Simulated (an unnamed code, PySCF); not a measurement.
Ga(F)(OH)2(OH2) (FGaH4O3), SMILES O.[OH][Ga]([OH])[F] (of its parts, which are bonded in the computed structure), neutral, multiplicity 1. Atoms are numbered in the order given.

```xyz
9

Ga     0.1742    -0.0868    -0.0999
F      1.2607     1.2398     0.3600
O      0.6756    -1.7551     0.2684
H      1.4394    -1.8088     0.8527
O     -1.0048     0.2457    -1.4130
H     -1.0808    -0.4381    -2.0855
O     -1.2366     0.6887     1.2341
H     -1.9291     0.9065     0.5854
H     -0.8336     1.5327     1.4955
```
Charge 0, spin multiplicity 1.

Geometry optimised at ωB97X-D3(BJ)/def2-SVP. The structure was generated by enumeration; whether it is a known compound was not checked. The values are those of a single conformer.

Two levels are set side by side: PBE-D3(BJ)/def2-SVP (unnamed code) and ωB97X-D3(BJ)/def2-SVP (PySCF). Each level has its own optimised geometry; the coordinates shown are those of the second. Frequencies come from the Hessian of PySCF at each geometry. Differences are taken from unrounded values.

| quantity | ωB97X-D3(BJ) | PBE-D3(BJ) | PBE-D3(BJ) minus ωB97X-D3(BJ) |
|---|---|---|---|
| mean bond length (Å) | 1.414 | 1.433 | 0.019 |
| bond Ga1–F2 (Å) | 1.775 | 1.786 | 0.011 |
| bond Ga1–O3 (Å) | 1.781 | 1.798 | 0.018 |
| bond Ga1–O5 (Å) | 1.796 | 1.827 | 0.031 |
| bond Ga1–O7 (Å) | 2.091 | 2.126 | 0.035 |
| bond O3–H4 (Å) | 0.963 | 0.975 | 0.012 |
| bond O5–H6 (Å) | 0.962 | 0.974 | 0.012 |
| bond O7–H8 (Å) | 0.974 | 0.994 | 0.020 |
| bond O7–H9 (Å) | 0.971 | 0.981 | 0.010 |
| highest harmonic wavenumber (cm⁻¹) | 3938 | 3754 | -184 |
| mean harmonic wavenumber (cm⁻¹) | 1150 | 1103 | -47 |
| zero-point energy (kcal/mol) | 34.52 | 33.11 | -1.41 |

GGA bonds tend to be longer and softer than those of functionals with exact exchange. Differences between two approximate levels are no errors against the true value.
